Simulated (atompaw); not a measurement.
## LDA (PW92) PAW (atompaw) dataset for astatine (At), scalar-relativistic all-electron reference.

At (Z = 85), PAW, made with atompaw 4.2.0.5 (LDA (PW92), scalar-relativistic). Core [Xe] 4f14, reference 5d10 6s2 6p4.5 (charge +0.5). Waves: 6s (bound): rc 2.00 bohr; 6s channel at 2.5 Ry: rc 2.00 bohr; 6p (bound): rc 2.00 bohr; 6p channel at 0.45 Ry: rc 2.00 bohr; 5d (bound): rc 1.50 bohr; 5d channel at -2.35 Ry: rc 2.00 bohr. Local part: ultrasoft scheme with l = 3 at 1 Ry, radius 1.60 bohr. Core correction: smooth core density matched at 1.20 bohr. Augmentation charge: besselshape compensation charge, radius 1.60 bohr; PAW radius 2.00 bohr; waves and projectors: custom rrkj vanderbiltortho.

All-electron outer shells of the reference configuration (LDA (PW92), scalar-relativistic, ld1.x):

| shell | level (eV) | outermost node (bohr) | outermost maximum (bohr) |
| --- | --- | --- | --- |
| 5s | -191.09 | 0.43 | 0.74 |
| 5p | -121.26 | 0.46 | 0.81 |
| 5d | -44.07 | 0.49 | 0.97 |
| 6s | -23.79 | 0.93 | 1.70 |
| 6p | -10.65 | 1.07 | 2.13 |

Problem. Does the generator finish with these settings?

Solution. No. atompaw 4.2.0.5 stopped with "atompaw: The overlap operator has at least one negative eigenvalue!": the overlap operator built from these waves and projectors is not positive definite.

Run time: the atompaw run behind this lasted 17 s of wall time on one thread (processor not recorded).
